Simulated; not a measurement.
`NC[SiH](N)F` + `N[SiH](N)Cl` → `N[Si@H](F)N[Si@@H](N)Cl` + CH₃NH₂  (ligand exchange at the Si–C bond)

Calculated with an electronic-structure code (gas phase, PBE0-D4/def2-TZVP geometries, no zero-point term in ΔE). CCSD(T)/CBS is the MP2 limit (def2-TZVPP, def2-QZVPP) plus CCSD(T) − MP2 in def2-TZVPP, frozen cores. Each species was taken in one conformer, which may not be the lowest.

| species | SCS-MP2/def2-TZVPP energy (Eh) |
| --- | --- |
| `NC[SiH](N)F` | -540.40989 |
| `N[SiH](N)Cl` | -861.18515 |
| `N[Si@H](F)N[Si@@H](N)Cl` | -1305.96188 |
| CH₃NH₂ | -95.66487 |

Question: Work out ΔE.

Answer: ΔE = (-1305.96188) + (-95.66487) − (-540.40989) − (-861.18515) = -0.03171 Eh = -19.9 kcal/mol. CCSD(T)/CBS gives -19.1 kcal/mol.

Largest T1 diagnostic among the species: 0.010.

The D4 term adds −1.1 kcal/mol with B3LYP and −0.7 kcal/mol with PBE0; it sums over pairs of atoms, weighted by their polarisabilities, and B3LYP, whose exchange is more repulsive, gets the larger term. From PBE to PBE0 (25 % exact exchange), in def2-TZVPP and without D4, ΔE moves by −1.2 kcal/mol.

B3LYP here is the variant with VWN-RPA as its local correlation; programs differ in this.

Wall times of runs on species here: PBE0-D4/def2-TZVP vibrational analysis (3 runs), 25 s to 3.4 min each. They ran on 2 to 4 threads of Intel Xeon Platinum 8259CL (where recorded). Some shared hosts; development build.
